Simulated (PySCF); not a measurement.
Screening by computed properties: pick the candidate that meets the target.

All species are isolated and taken at one optimised geometry (atoms past krypton carry core potentials, spin–orbit coupling is left out). Electronic properties by PySCF.

The conformers computed, where there is a choice (atom-mapped SMILES and torsion angles):
- `[SiH3:1][N:2]([SiH3:3])[CH:4]1[CH2:5][CH2:6]1`: Si1–N2–C4–C5 -131°
- `[CH3:1][O:2][C:3](=[O:4])[c:5]1[cH:6][cH:7][cH:8][o:9]1`: C1–O2–C3–O4 -1°, O2–C3–C5–C6 -179°
- `[NH2:1][Si@@H:2]([SiH3:3])[CH:4]1[CH2:5][CH2:6]1`: N1–Si2–C4–C5 -47°, H–N1–Si2–Si3 27°, H–N1–Si2–Si3 166°
- `[CH3:1][P:2]([CH3:3])[c:4]1[cH:5][cH:6][cH:7][cH:8][n:9]1`: C1–P2–C4–C5 -71°

(1) Wanted: lowest triplet excitation (Tamm–Dancoff) between 5 eV and 6.1 eV (TDA wB97X-D/def2-SVPD) and dipole moment above 0.6 D (wB97X-D/def2-SVPD), at PBE0-D3(BJ)/def2-SVP geometries. Which candidate meets both?
A. `[SiH3]N([SiH3])C1CC1`
B. `C1=CC[SiH2]C1`
C. `COC(=O)C1=CC=CO1`
D. `N[Si@@H]([SiH3])C1CC1`

(2) Wanted: electronic spatial extent ⟨r²⟩ about the centre of nuclear charge below 1100 bohr² (wB97X-D/def2-SVPD) and HOMO–LUMO gap above 11 eV (wB97X-D/def2-SVPD), at PBE0-D3(BJ)/def2-SVP geometries. Which candidate meets both?
A. `COC(=O)c1ccco1`
B. `C1=CC[SiH2]C1`
C. `CP(C)c1ccccn1`
D. `[SiH3]N([SiH3])C1CC1`

(3) Wanted: HOMO energy below -10 eV (wB97X-D/def2-SVPD) and vertical ionisation energy above 12 eV (ΔSCF wB97X-D/def2-SVPD), at PBE0-D3(BJ)/def2-SVP geometries. Which candidate meets both?
A. `CP(C)c1ccccn1`
B. `[SiH3]N([SiH3])C1CC1`
C. `[H][Re](=[O])(=[O])=[O]`
D. `[OH][Sn]([OH])([OH])[OH]`
E. `N[Si@@H]([SiH3])C1CC1`

(4) Wanted: static isotropic polarisability below 90 au (wB97X-D/def2-SVPD) and smallest rotational constant above 2 GHz (PBE0-D3(BJ)/def2-SVP), at PBE0-D3(BJ)/def2-SVP geometries. Which candidate meets both?
A. `COC(=O)c1ccco1`
B. `C1=CC[SiH2]C1`
C. `CP(C)c1ccccn1`
D. `[SiH3]N([SiH3])C1CC1`

Answers

(1) D. Computed values:
```
              species  lowest triplet excitation (Tamm–Dancoff)  dipole moment
     COC(=O)C1=CC=CO1                                   3.57 eV         1.89 D
        C1=CC[SiH2]C1                                   4.40 eV         0.34 D
N[Si@@H]([SiH3])C1CC1                                   6.07 eV         1.16 D
 [SiH3]N([SiH3])C1CC1                                   6.18 eV         0.95 D
```

(2) B. Computed values:
| species | electronic spatial extent ⟨r²⟩ about the centre of nuclear charge | HOMO–LUMO gap |
| --- | --- | --- |
| C1=CC[SiH2]C1 | 510 bohr² | 11.07 eV |
| [SiH3]N([SiH3])C1CC1 | 1035 bohr² | 10.90 eV |
| COC(=O)c1ccco1 | 1254 bohr² | 9.36 eV |
| CP(C)c1ccccn1 | 1500 bohr² | 8.92 eV |

(3) C. Computed values:
```
                 species  HOMO energy  vertical ionisation energy
 [H][Re](=[O])(=[O])=[O]    -12.19 eV                    12.68 eV
[OH][Sn]([OH])([OH])[OH]    -11.27 eV                    11.65 eV
   N[Si@@H]([SiH3])C1CC1     -9.30 eV                     9.42 eV
    [SiH3]N([SiH3])C1CC1     -8.90 eV                     8.89 eV
           CP(C)c1ccccn1     -8.10 eV                     8.18 eV
```

(4) B. Computed values:
```csv
species,static isotropic polarisability,smallest rotational constant
C1=CC[SiH2]C1,71.5 au,2.730 GHz
COC(=O)c1ccco1,81.5 au,0.889 GHz
[SiH3]N([SiH3])C1CC1,94.6 au,1.227 GHz
CP(C)c1ccccn1,115.6 au,0.796 GHz
```

Wall times: PBE0-D3(BJ)/def2-SVP geometry optimisation (4 runs, 13 to 19 atoms), 28 s to 2.8 min each; TDDFT wB97X-D/def2-SVPD (7 runs, 5 to 19 atoms), 39 s to 6.9 min each. They ran on one thread of Arm Neoverse V1 or Intel Xeon Platinum 8259CL (where recorded). The times give a sense of scale, and aren't a controlled comparison. Some hosts were shared with other jobs, which can slow a run.
